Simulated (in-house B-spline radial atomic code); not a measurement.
Fr⁶⁺: [Xe] 4f14 5d10 6s2 6p1

All numbers are computed (Dirac-Kohn-Sham HSE06, spherical fractional occupations; Fermi nucleus of rms radius 5.6951 fm) with a radial B-spline atomic code at the basis-set limit, not measured.

Screening seen three ways: the hydrogenic charge with the same mean radius, Z_r = [3n² - l(l+1)]/(2<r>), the one with the same energy, Z_e = n√(-2ε), and Slater's rules. Values are occupation-weighted means over j. An effective charge above Z reflects the relativistic contraction of the inner shells.

```tsv
shell	electrons	ε (eV)	<r> (bohr)	Z_r	Z_e	Slater
1s	2	-101350	0.0148	101.33	86.31	86.70
2s	2	-18624	0.06148	97.60	74.00	82.85
2p	6	-15989	0.05649	88.51	68.56	82.85
3s	2	-4664.9	0.1598	84.48	55.55	75.75
3p	6	-3906.3	0.1621	77.11	50.83	75.75
3d	10	-3088.8	0.1484	70.74	45.20	65.85
4s	2	-1191.2	0.3499	68.58	37.43	59.25
4p	6	-938.19	0.3728	61.69	33.22	59.25
4d	10	-635.06	0.3911	53.70	27.33	47.85
4f	14	-319.4	0.3971	45.33	19.38	36.45
5s	2	-295.69	0.7514	49.91	23.31	29.35
5p	6	-219.15	0.8426	43.32	20.07	29.35
5d	10	-127	1.018	33.89	15.28	15.85
6s	2	-90.875	1.633	33.07	15.51	11.00
6p	1	-69.468	1.907	27.80	13.56	11.00
```

The least bound orbital is 6p3/2 at -67.18 eV, and it is also the most diffuse (<r> = 1.96 bohr).

Spin-orbit splittings of the orbital energies (j = l + 1/2 above j = l - 1/2 when positive): 2p 2910 eV, 3p 662.2 eV, 3d 137.7 eV, 4p 168.1 eV, 4d 31.35 eV, 4f 7.673 eV, 5p 36.11 eV, 5d 5.142 eV, 6p 6.853 eV.

For the 1s electron the small component carries 11.2 % of the norm, the zero-frequency Breit interaction raises the level by 420.7 eV, self-energy by 280.4 eV, and vacuum polarisation lowers it by 64.59 eV.

Caution: exact exchange at fractional occupations of open shells leaves self-interaction of up to several eV.

Time and hardware: the run behind this took 7 s of wall time on one thread (processor not recorded).
